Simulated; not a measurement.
The numbers below are computed, except where a source is named.
Problem. Excited configurations of the curium ion Cm2+: one electron is placed in a higher orbital outside [Rn] 5f7. The ground configuration is [Rn] 5f8. Level of theory: Dirac Kohn-Sham, PBE, spin-unpolarised, spherical densities, point nucleus; open shells are shared between the two j in proportion to 2j + 1 (a radial shooting solver on a logarithmic mesh with Libxc functionals). Excitation = E - E(ground); binding = E(ion) - E, where the ion is the core of charge +3; n* = 3/sqrt(2 binding) in atomic units, and the quantum defect is n - n*. Eigenvalue and <r> are those of j = l + 1/2.

outer orbital  excitation (eV)  binding (eV)     n*  quantum defect  eigenvalue (eV)  <r> (bohr)
6d                       4.686        18.715  2.558           3.442          -14.189       2.665
6f                      15.585         7.816  3.958           2.042           -6.189       5.897
7s                       3.460        19.941  2.478           4.522          -16.663       3.277
7p                       8.904        14.496  2.906           4.094          -11.487       4.312
7f                      18.190         5.211  4.848           2.152           -4.310       10.08

Estimate the row for 7d.

Solution. excitation (eV) 14.267; binding (eV) 9.134; n* 3.661; quantum defect 3.339; eigenvalue (eV) -7.550; <r> (bohr) 6.058. The Delta-SCF ionisation energy is 23.401 eV (NIST Atomic Spectra Database: 20.1 eV, semi-empirical). Self-interaction in the functional shifts the binding energies and quantum defects, so they are the method's values and not measured ones. Spin polarisation and multiplet splitting are left out, so open shells lie too high by an amount that depends on their filling. Sharing an open shell by 2j + 1 raises it above the true ground level by a part of the spin-orbit splitting, which enters the differences from NIST.

Beside tabulated values, note that spin-unpolarised runs miss the spin-polarisation part of the exchange energy of open shells.

Timing: 8 timed runs behind this needed 0.21 to 0.25 s of wall time each (median 0.23 s), on one thread (processor not recorded).
